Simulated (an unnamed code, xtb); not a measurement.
GFN2-xTB against PBE0-D3(BJ) for S4Si2, multiplicity 1. Each level is taken at its own relaxed geometries (xtb for GFN2-xTB; the unnamed code for the rest; where no basis is named, def2-TZVP; DFT functionals carry a dispersion term only where D3 is named).

The structure compared is the lowest at PBE0-D3(BJ) among those that both levels reach and that pass the checks made (modes over 15 cm⁻¹, clear bonding, no singlet with degenerate open orbitals and, where defined, T1 under 0.022 for singlets or 0.03 for open shells and <S²> within 0.1 of the pure value). Its geometry at PBE0-D3(BJ):

```xyz
6

S     -2.9369    -0.5718    -0.1049
S      0.5318    -1.2759     0.5930
S      1.9443    -0.7950    -0.8551
Si     1.7101     0.7634     0.6909
S     -0.1164     1.8303    -0.2421
Si    -1.1081     0.0491    -0.0555
```
Charge 0, spin multiplicity 1.

At GFN2-xTB another end (S2Si + S2Si, closest contact S···S 4.06 Å; D∞h) lies 15.4 kcal/mol lower (xTB's electronic state there is unchecked); it is left out because it fails a check (a mode under 15 cm⁻¹).

| quantity | GFN2-xTB | PBE0-D3(BJ) | GFN2-xTB − PBE0-D3(BJ) |
|---|---|---|---|
| three-dimensional, 8 bonds (2 S with 2 neighbours, 2 S with 3 neighbours, 2 Si with 3 neighbours) (C2) above S=[Si]1S[Si]2=[S][S]12 (C1) (kcal/mol) | 25.6 | 21.0 | +4.6 |
| three-dimensional, 6 bonds (4 S with 2 neighbours, 2 Si with 2 neighbours) (Cs) above S=[Si]1S[Si]2=[S][S]12 (C1) (kcal/mol) | 18.8 | 33.0 | -14.1 |
| mean S–S bond (Å) | 2.075 | 2.079 | -0.005 |
| shortest S–Si bond (Å) | 1.985 | 1.932 | +0.053 |
| longest S–Si bond (Å) | 2.487 | 2.357 | +0.129 |
| highest mode (cm⁻¹) | 860 | 812 | +48 |
| harmonic zero-point energy (kcal/mol) | 5.33 | 6.04 | -0.71 |

From some starts the two end differently, for example:
- octahedron, atoms in the order S-S-S-Si-Si-S: GFN2-xTB gives planar, 6 bonds (1 S with 1 neighbour, 3 S with 2 neighbours, 1 Si with 2 neighbours, 1 Si with 3 neighbours) (Cs minimum, after following an imaginary mode); PBE0-D3(BJ) gives three-dimensional, 7 bonds (4 S with 2 neighbours, 2 Si with 3 neighbours) [S]1=[si]2s[si](s2)=[S]1 (C2v minimum, +5.6 kcal/mol above the structure compared).
- planar triangle, atoms in the order S-S-Si-Si-S-S: GFN2-xTB gives three-dimensional, 6 bonds (2 S with 1 neighbour, 1 S with 2 neighbours, 1 S with 3 neighbours, 1 Si with 2 neighbours, 1 Si with 3 neighbours) (C1 minimum); PBE0-D3(BJ) gives planar, 6 bonds (1 S with 1 neighbour, 3 S with 2 neighbours, 1 Si with 2 neighbours, 1 Si with 3 neighbours) (Cs minimum, +33.8 kcal/mol above the structure compared).
- planar ring, atoms in the order Si-Si-S-S-S-S: GFN2-xTB gives three-dimensional, 6 bonds (1 S with 1 neighbour, 3 S with 2 neighbours, 1 Si with 2 neighbours, 1 Si with 3 neighbours) (C1 minimum, after following an imaginary mode); PBE0-D3(BJ) gives network as at the start; three-dimensional, 6 bonds (4 S with 2 neighbours, 2 Si with 2 neighbours) (C2 minimum, after following an imaginary mode, +74.7 kcal/mol above the structure compared).
- pentagonal pyramid, atoms in the order Si-S-S-Si-S-S: GFN2-xTB gives three-dimensional, 7 bonds (3 S with 2 neighbours, 1 S with 3 neighbours, 1 Si with 2 neighbours, 1 Si with 3 neighbours) (C1 minimum); PBE0-D3(BJ) gives three-dimensional, 8 bonds (2 S with 2 neighbours, 2 S with 3 neighbours, 2 Si with 3 neighbours) (C1 minimum, +30.0 kcal/mol above the structure compared).

Energy differences are electronic, without zero-point terms. The ab initio and DFT runs are restricted. Only some starts were tried; other isomers or loose complexes may lie lower. These singlets are restricted; the higher structures may have open shells. Modes are matched by rank, not by symmetry. 

PBE0-D3(BJ) is itself an approximate functional, so these are differences between two approximations. Differences are taken before rounding.
The multiplicity was held at 1; other spin states were not compared, and one may lie lower.
Bonds are judged by distance (1.2 times the sum of covalent radii, 1.32 for bridging hydrogen, 1.5 where pieces are held stiffly; atoms across a flat four-ring of two O, N, S or halogen bridges, and doubly bridged s-block atoms, are not joined).
